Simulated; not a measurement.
Program: an electronic-structure code.

input.yaml

```yaml
crystal:
  periodic: [false, false, false]
  atoms:
    - { symbol: O, position_ang: [-0.544764, 2.444372, -0.155493] }
    - { symbol: Si, position_ang: [0.444178, 1.114363, -0.391339] }
    - { symbol: Si, position_ang: [1.161379, 0.25818, 1.677729] }
    - { symbol: "N", position_ang: [-0.274121, -0.153506, -1.345252] }
    - { symbol: Si, position_ang: [-1.008346, -1.665268, -0.886296] }
    - { symbol: H, position_ang: [-1.33908, 2.291168, 0.375943] }
    - { symbol: H, position_ang: [1.566462, 1.693665, -1.17077] }
    - { symbol: H, position_ang: [1.920251, -1.014167, 1.527523] }
    - { symbol: H, position_ang: [0.015352, 0.014301, 2.598765] }
    - { symbol: H, position_ang: [2.0522, 1.260501, 2.326667] }
    - { symbol: H, position_ang: [-0.334624, 0.071645, -2.336385] }
    - { symbol: H, position_ang: [-2.467887, -1.706401, -1.18918] }
    - { symbol: H, position_ang: [-0.823436, -1.815422, 0.579009] }
    - { symbol: H, position_ang: [-0.380562, -2.822532, -1.582321] }
basis:
  gaussian: { orbitals: "6-31G*" }
hamiltonian:
  xc: b3lyp
  dispersion: d4
neb:
  order_check: false
  images: 7
  f_tol: 0.03
  max_iterations: 3
  final_atoms:
    - { symbol: O, position_ang: [0.3762266, 2.60229755, -0.49207538] }
    - { symbol: Si, position_ang: [1.11372012, 1.08367881, -0.7693375] }
    - { symbol: Si, position_ang: [1.19199698, 0.29621377, 1.54506256] }
    - { symbol: "N", position_ang: [-0.81188383, 0.08212007, -1.02924131] }
    - { symbol: Si, position_ang: [-0.75841742, -1.72033968, -0.93814216] }
    - { symbol: H, position_ang: [0.05303316, 2.80982219, 0.39671498] }
    - { symbol: H, position_ang: [-1.45806647, 0.49126747, -0.35196485] }
    - { symbol: H, position_ang: [1.46312827, -1.16518975, 1.73005504] }
    - { symbol: H, position_ang: [-0.09506769, 0.56325732, 2.28645274] }
    - { symbol: H, position_ang: [2.24567732, 1.01688698, 2.32495038] }
    - { symbol: H, position_ang: [-1.0974653, 0.42746705, -1.94569705] }
    - { symbol: H, position_ang: [-1.77811725, -2.30041712, -1.84843624] }
    - { symbol: H, position_ang: [-1.05350776, -2.06965893, 0.46676476] }
    - { symbol: H, position_ang: [0.59574529, -2.14650673, -1.34650598] }
  initial_path: idpp
  optimiser: bfgs
```

Run as:

```bash
$ dft run input.yaml --threads 2 --pin off --max-ram 3072MiB --backend cpu --events-out ev --progress --plain --runs-dir out
```

Problem. Does this input run?

Solution. The input was rejected before any iteration.

```
Error: YAML parse error: error: line 44 column 14: unknown variant `bfgs`, expected one of quadratic_models, fire, lbfgs
  --> <input>:44:14
   |
42 |     - { symbol: H, position_ang: [0.59574529, -2.14650673, -1.34650598] }
43 |   initial_path: idpp
44 |   optimiser: bfgs
   |              ^ unknown variant `bfgs`, expected one of quadratic_models, fire, lbfgs
```

The B3LYP-D4/6-31G* path search behind this (14 atoms in its input) lasted 0.03 s of wall time on 2 threads of Arm Neoverse V1. The host was shared, and the program was a development build.
